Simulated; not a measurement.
Nudged elastic band run: FGeH₃O

input.yaml

```yaml
crystal:
  periodic: [false, false, false]
  atoms:
    - { symbol: Ge, position_ang: [0.231621, -0.054881, 0.039369] }
    - { symbol: F, position_ang: [0.16109, 0.046982, 1.796597] }
    - { symbol: H, position_ang: [1.698791, 0.122093, -0.396175] }
    - { symbol: O, position_ang: [-0.627797, 1.355494, -0.63501] }
    - { symbol: H, position_ang: [-1.583601, 1.321276, -0.442419] }
    - { symbol: H, position_ang: [-0.459303, -1.397864, -0.316263] }
basis:
  gaussian: { orbitals: def2-SVP }
hamiltonian:
  xc: pbe
  dispersion: d4
neb:
  order_check: false
  images: 5
  f_tol: 0.05
  max_iterations: 60
  final_atoms:
    - { symbol: Ge, position_ang: [0.08330648, -0.24935681, -0.87814279] }
    - { symbol: F, position_ang: [1.10082825, 0.00411953, 1.38941578] }
    - { symbol: H, position_ang: [1.87182321, 0.32746476, 0.95785053] }
    - { symbol: O, position_ang: [-0.85398463, 1.30763976, -0.82642047] }
    - { symbol: H, position_ang: [-1.7194293, 1.19749398, -0.38938341] }
    - { symbol: H, position_ang: [-1.06174301, -1.19426121, -0.20722065] }
  initial_path:
    images:
      - { positions_ang: [[0.231621, -0.054881, 0.039369], [0.16109, 0.046982, 1.796597], [1.698791, 0.122093, -0.396175], [-0.627797, 1.355494, -0.63501], [-1.583601, 1.321276, -0.442419], [-0.459303, -1.397864, -0.316263]] }
      - { positions_ang: [[0.15447903, -0.03656556, 0.0264106], [0.46932093, 0.03386129, 1.70948677], [1.6993239, 0.08257147, -0.1256879], [-0.69783154, 1.38401071, -0.62027272], [-1.65458972, 1.28367129, -0.56408908], [-0.54990159, -1.35444919, -0.37974867]] }
      - { positions_ang: [[0.07733705, -0.01825013, 0.0134522], [0.77755186, 0.02074057, 1.62237655], [1.69985679, 0.04304994, 0.14479919], [-0.76786608, 1.41252742, -0.60553544], [-1.72557845, 1.24606657, -0.68575916], [-0.64050018, -1.31103438, -0.44323434]] }
      - { positions_ang: [[0.00019508, 6.531e-05, 0.0004938], [1.08578279, 0.00761986, 1.53526632], [1.70038969, 0.00352841, 0.41528629], [-0.83790062, 1.44104412, -0.59079816], [-1.79656717, 1.20846186, -0.80742923], [-0.73109877, -1.26761956, -0.50672002]] }
      - { positions_ang: [[0.02789888, -0.0830754, -0.29238506], [1.09079794, 0.00645308, 1.48664948], [1.75753419, 0.11150719, 0.59614104], [-0.84326196, 1.396576, -0.66933893], [-1.77085455, 1.2048059, -0.66808063], [-0.84131351, -1.24316678, -0.40688689]] }
      - { positions_ang: [[0.05560268, -0.1662161, -0.58526392], [1.0958131, 0.0052863, 1.43803263], [1.8146787, 0.21948597, 0.77699578], [-0.84862329, 1.35210788, -0.7478797], [-1.74514192, 1.20114994, -0.52873202], [-0.95152826, -1.218714, -0.30705377]] }
      - { positions_ang: [[0.08330648, -0.24935681, -0.87814279], [1.10082825, 0.00411953, 1.38941578], [1.87182321, 0.32746476, 0.95785053], [-0.85398463, 1.30763976, -0.82642047], [-1.7194293, 1.19749398, -0.38938341], [-1.06174301, -1.19426121, -0.20722065]] }
```

Command:

```bash
$ dft run input.yaml --threads 1 --pin off --max-ram 2048MiB --backend cpu --events-out ev --progress --plain --runs-dir out
```

Output, in part (warnings, iteration lines, the closing report on the highest movable image, with atoms numbered from 0):

```
NEB end point (image 0): max|allowed force component| = 2.010e-2 eV/Å (the criterion of neb.relax_end_points is 1.000e-2)
NEB end point (image 6): max|allowed force component| = 2.874e-3 eV/Å (the criterion of neb.relax_end_points is 1.000e-2)
NEB iter   1: max|band force component| = 4.399e0 eV/Å  barrier→ = 3.4645 eV  barrier← = 1.9483 eV  Δτ_max = 0.1934 Å  (178 SCF iters)
NEB iter   2: max|band force component| = 2.181e0 eV/Å  barrier→ = 2.3300 eV  barrier← = 0.8138 eV  Δτ_max = 0.1738 Å  (156 SCF iters)
NEB iter   3: max|band force component| = 8.395e-1 eV/Å  barrier→ = 2.0277 eV  barrier← = 0.5115 eV  Δτ_max = 0.1606 Å  (150 SCF iters)
NEB iter   4: max|band force component| = 1.372e0 eV/Å  barrier→ = 2.0069 eV  barrier← = 0.4907 eV  CI = image 3  Δτ_max = 0.1372 Å  (143 SCF iters)
NEB iter   5: max|band force component| = 9.499e-1 eV/Å  barrier→ = 2.2285 eV  barrier← = 0.7123 eV  CI = image 3  Δτ_max = 0.0978 Å  (145 SCF iters)
NEB iter   6: max|band force component| = 5.418e-1 eV/Å  barrier→ = 2.2167 eV  barrier← = 0.7005 eV  CI = image 3  Δτ_max = 0.0246 Å  (127 SCF iters)
NEB iter   7: max|band force component| = 1.898e-1 eV/Å  barrier→ = 2.2140 eV  barrier← = 0.6978 eV  CI = image 3  Δτ_max = 0.0160 Å  (130 SCF iters)
NEB iter   8: max|band force component| = 6.070e-2 eV/Å  barrier→ = 2.2131 eV  barrier← = 0.6969 eV  CI = image 3  Δτ_max = 0.0091 Å  (129 SCF iters)
NEB iter   9: max|band force component| = 2.616e-2 eV/Å  barrier→ = 2.2127 eV  barrier← = 0.6965 eV  CI = image 3  Δτ_max = 0.0000 Å  (261 SCF iters)
Total energy: -61305.86768132 eV, -2252.9490826790 hartree
Atom 0 at     0.232030    -0.058664    -0.396404 Å, force     0.006908     0.017105     0.010228 eV/Å
Atom 1 at     0.868654     0.013259     1.552528 Å, force     0.001095    -0.004500    -0.011185 eV/Å
Atom 2 at     1.610551     0.109007     0.452164 Å, force     0.002692    -0.000885     0.005105 eV/Å
Atom 3 at    -0.781249     1.403524    -0.621151 Å, force    -0.013914    -0.016523    -0.002742 eV/Å
Atom 4 at    -1.733566     1.198205    -0.552768 Å, force     0.007441     0.013733    -0.002337 eV/Å
Atom 5 at    -0.775620    -1.272232    -0.388269 Å, force    -0.004223    -0.008930     0.000932 eV/Å
Dipole moment:    -0.252187    -0.207672    -0.309176 e Å
```

The run converged. A vibrational analysis at the climbing image gives one clearly imaginary mode, 1076i cm⁻¹: a first-order saddle point. The orbitals stay closed-shell, which can raise the energy where a bond breaks towards radicals; this wasn't checked here.

Final band (atoms are numbered from 1 in the order of the input):

```tsv
image	path coordinate (Å)	energy (kcal/mol)	Ge1–F2 (Å)	Ge1–H3 (Å)	F2–H3 (Å)
0	0.00	0.0	1.76	1.54	2.68
1	0.46	5.1	1.76	1.53	2.33
2	0.93	29.7	1.84	1.53	1.82
3	1.39	51.0	2.05	1.63	1.33
4	1.74	40.3	2.26	1.89	1.02
5	2.10	35.4	2.48	2.28	0.95
6	2.45	35.0	2.50	2.63	0.94
```

Run time: 73 s on 1 thread of Arm Neoverse V2, on a shared host, peak memory 0.14 GiB.
